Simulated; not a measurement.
Minus the highest occupied eigenvalue as an estimate of the ionisation energy, Tm40+ to Tm59+. The LB94 potential has the -1/r tail that LDA and GGA lack but no energy functional. Calculated with a radial shooting solver on a logarithmic mesh with Libxc functionals: Dirac Kohn-Sham, LB94 model potential, spin-unpolarised, spherical densities, finite nucleus; open shells fill j = l - 1/2 first; Fermi nuclear charge, rms radius 5.2256 fm.

[
 {"species": "Tm40+", "configuration": "[Ar] 3d10 4s1", "HOMO": "4s1/2", "-e(HOMO) (eV)": "1964.2", "<r> (bohr)": "0.430", "IE, NIST (eV)": "1945", "kind": "semi-emp."},
 {"species": "Tm41+", "configuration": "[Ar] 3d10", "HOMO": "3d5/2", "-e(HOMO) (eV)": "3280.3", "<r> (bohr)": "0.195", "IE, NIST (eV)": "3298", "kind": "theory"},
 {"species": "Tm42+", "configuration": "[Ar] 3d9", "HOMO": "3d5/2", "-e(HOMO) (eV)": "3396.9", "<r> (bohr)": "0.194", "IE, NIST (eV)": "3409", "kind": "theory"},
 {"species": "Tm43+", "configuration": "[Ar] 3d8", "HOMO": "3d5/2", "-e(HOMO) (eV)": "3514.9", "<r> (bohr)": "0.192", "IE, NIST (eV)": "3528", "kind": "theory"},
 {"species": "Tm44+", "configuration": "[Ar] 3d7", "HOMO": "3d5/2", "-e(HOMO) (eV)": "3634.5", "<r> (bohr)": "0.190", "IE, NIST (eV)": "3653", "kind": "theory"},
 {"species": "Tm45+", "configuration": "[Ar] 3d6", "HOMO": "3d5/2", "-e(HOMO) (eV)": "3755.5", "<r> (bohr)": "0.189", "IE, NIST (eV)": "3775", "kind": "theory"},
 {"species": "Tm46+", "configuration": "[Ar] 3d5", "HOMO": "3d5/2", "-e(HOMO) (eV)": "3878.0", "<r> (bohr)": "0.187", "IE, NIST (eV)": "3895", "kind": "theory"},
 {"species": "Tm47+", "configuration": "[Ar] 3d4", "HOMO": "3d3/2", "-e(HOMO) (eV)": "4057.3", "<r> (bohr)": "0.182", "IE, NIST (eV)": "4075", "kind": "theory"},
 {"species": "Tm48+", "configuration": "[Ar] 3d3", "HOMO": "3d3/2", "-e(HOMO) (eV)": "4185.0", "<r> (bohr)": "0.180", "IE, NIST (eV)": "4199", "kind": "theory"},
 {"species": "Tm49+", "configuration": "[Ar] 3d2", "HOMO": "3d3/2", "-e(HOMO) (eV)": "4314.2", "<r> (bohr)": "0.179", "IE, NIST (eV)": "4335", "kind": "theory"},
 {"species": "Tm50+", "configuration": "[Ar] 3d1", "HOMO": "3d3/2", "-e(HOMO) (eV)": "4444.8", "<r> (bohr)": "0.177", "IE, NIST (eV)": "4461", "kind": "theory"},
 {"species": "Tm51+", "configuration": "[Ar]", "HOMO": "3p3/2", "-e(HOMO) (eV)": "4807.8", "<r> (bohr)": "0.205", "IE, NIST (eV)": "4812", "kind": "theory"},
 {"species": "Tm52+", "configuration": "[Ne] 3s2 3p5", "HOMO": "3p3/2", "-e(HOMO) (eV)": "4922.6", "<r> (bohr)": "0.204", "IE, NIST (eV)": "4922", "kind": "theory"},
 {"species": "Tm53+", "configuration": "[Ne] 3s2 3p4", "HOMO": "3p3/2", "-e(HOMO) (eV)": "5038.3", "<r> (bohr)": "0.202", "IE, NIST (eV)": "5044", "kind": "theory"},
 {"species": "Tm54+", "configuration": "[Ne] 3s2 3p3", "HOMO": "3p3/2", "-e(HOMO) (eV)": "5154.9", "<r> (bohr)": "0.201", "IE, NIST (eV)": "5157", "kind": "theory"},
 {"species": "Tm55+", "configuration": "[Ne] 3s2 3p2", "HOMO": "3p1/2", "-e(HOMO) (eV)": "5539.5", "<r> (bohr)": "0.189", "IE, NIST (eV)": "5527", "kind": "theory"},
 {"species": "Tm56+", "configuration": "[Ne] 3s2 3p1", "HOMO": "3p1/2", "-e(HOMO) (eV)": "5664.0", "<r> (bohr)": "0.188", "IE, NIST (eV)": "5656", "kind": "theory"},
 {"species": "Tm57+", "configuration": "[Ne] 3s2", "HOMO": "3s1/2", "-e(HOMO) (eV)": "5925.7", "<r> (bohr)": "0.200", "IE, NIST (eV)": "5901", "kind": "theory"},
 {"species": "Tm58+", "configuration": "[Ne] 3s1", "HOMO": "3s1/2", "-e(HOMO) (eV)": "6044.0", "<r> (bohr)": "0.198", "IE, NIST (eV)": "6023", "kind": "theory"},
 {"species": "Tm59+", "configuration": "[Ne]", "HOMO": "2p3/2", "-e(HOMO) (eV)": "13317.0", "<r> (bohr)": "0.0758", "IE, NIST (eV)": "13347", "kind": "theory"}
]

Reference values: NIST Atomic Spectra Database (exp. = measured, semi-emp. = semi-empirical, theory = theoretical value adopted there). Spin polarisation and multiplet splitting are left out.

Beside tabulated values, note that spin-unpolarised runs miss the spin-polarisation part of the exchange energy of open shells.

Time and hardware: 20 timed runs behind this took 0.03 to 0.07 s of wall time each (median 0.06 s), on one thread (processor not recorded).
